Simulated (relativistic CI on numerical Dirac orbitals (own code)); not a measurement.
Level scheme of At44+

Calculated at this level of theory: Dirac-Coulomb-Breit CI, orbitals from a KLI potential per configuration, model QED, unscaled Slater integrals (own radial code, finite nucleus).

Configuration list (outside the closed core [Ar] 3d10): 4s2 4p6 4d5, 4s2 4p6 4d4 4f, 4s2 4p5 4d6, 4s 4p6 4d6, 4s2 4p5 4d5 4f, 4s 4p6 4d5 4f, 4s2 4p6 4d4 5s, 4s2 4p6 4d3 4f 5s, 4s2 4p6 4d4 5p, 4s2 4p6 4d4 5d, 4s2 4p5 4d5 5s, 4p6 4d6 4f, 4s2 4p6 4d4 5f, 4s2 4p6 4d3 5s 5p, 4s 4p6 4d4 4f 5s, 4s2 4p6 4d4 5g, 4s2 4p6 4d4 6s, 4p6 4d7, 4p5 4d8, 4p5 4d7 4f, 4s2 4p6 4d3 5s2, 4s2 4p6 4d2 4f 5s2, 4s2 4p5 4d3 4f 5s2, 4s 4p6 4d3 4f 5s2. Double excitations out of closed p, d and f shells are left out; levels of such configurations are missing from the list, as are those of other unlisted configurations, and high levels can miss mixing partners. These lack a partner that the ground configuration has and come out too high: 4s2 4p5 4d5 5s.

The lowest level is 4s2 4p6 4d5 2D_5/2, with 25 % of that term; Hund's rules for 4s2 4p6 4d5 give 6S with J = 5/2, of which the calculation keeps J, while another term leads.

```csv
No.,Configuration,Term,J,E (eV),%,Landé g,Lifetime (s)
1,4s2 4p6 4d5,2D,5/2,0.000,25,1.280,
2,4s2 4p6 4d5,6S,5/2,30.547,34,1.336,2.03e-06
3,4s2 4p6 4d5,4G,7/2,36.466,32,1.166,4.19e-06
4,4s2 4p6 4d5,2H,11/2,37.316,44,1.102,
5,4s2 4p6 4d5,4D,3/2,37.468,39,1.154,1.87e-06
6,4s2 4p6 4d5,2G,9/2,39.878,32,1.135,2.46e-03
7,4s2 4p6 4d5,2D,5/2,41.904,34,1.130,7.47e-05
8,4s2 4p6 4d5,4P,1/2,43.734,39,1.766,3.01e-04
9,4s2 4p6 4d5,2F,7/2,43.906,40,1.070,7.47e-05
10,4s2 4p6 4d5,2D,3/2,53.313,62,0.793,1.66e-05
11,4s2 4p6 4d5,6S,5/2,66.756,35,1.316,9.55e-07
12,4s2 4p6 4d5,4D,7/2,70.996,52,1.213,1.71e-06
13,4s2 4p6 4d5,4G,11/2,71.350,50,1.093,2.55e-06
14,4s2 4p6 4d5,4G,9/2,72.379,62,1.145,2.56e-06
15,4s2 4p6 4d5,2I,13/2,74.152,99,1.071,1.27e-05
16,4s2 4p6 4d5,4D,1/2,74.579,77,0.459,1.37e-06
17,4s2 4p6 4d5,2F,5/2,76.056,42,1.019,1.77e-06
18,4s2 4p6 4d5,4P,3/2,76.102,53,1.171,9.59e-07
19,4s2 4p6 4d5,2H,9/2,79.300,52,1.106,1.46e-06
20,4s2 4p6 4d5,2G,7/2,80.018,61,0.986,4.95e-06
21,4s2 4p6 4d5,2D,3/2,81.230,83,0.861,3.58e-06
22,4s2 4p6 4d5,4F,5/2,81.339,64,1.052,1.40e-06
23,4s2 4p6 4d5,4P,1/2,84.732,46,1.768,1.86e-06
24,4s2 4p6 4d5,2G,7/2,84.919,47,1.034,2.65e-06
25,4s2 4p6 4d5,2G,9/2,88.914,79,1.104,4.86e-06
26,4s2 4p6 4d5,2P,3/2,96.325,74,1.185,4.69e-06
27,4s2 4p6 4d5,2D,5/2,98.649,79,1.188,2.52e-06
28,4s2 4p6 4d5,4P,5/2,108.559,34,1.239,6.06e-07
29,4s2 4p6 4d5,2F,7/2,113.108,28,1.187,8.84e-07
30,4s2 4p6 4d5,2H,11/2,114.060,55,1.074,1.11e-06
```

Energies count from the lowest computed level; lifetimes are radiative, by E1, M1, E2, M2, E3 decay to levels of this space only; some are left blank where a channel outside the calculation adds to the decay or the decay crosses a small, uncertain gap.

The mean weight of the leading LS term, summed over parents, in these 30 levels is 52 %, and that of the leading jj configuration (from the same eigenvectors) 96 %, so jj coupling describes them better and the LS labels are nominal.

At this charge energies of transitions that change n are usually good to better than 1 %, and those within a shell (Δn = 0) to a few per cent.

LS names give the leading component of a level, which can be under half, so a name can repeat, a term be missing and a line seem to break the LS rules.

The run behind this took 16 s of wall time on one thread of AMD EPYC 7R43 (Zen 3). The host was shared with other jobs, which can slow a run.
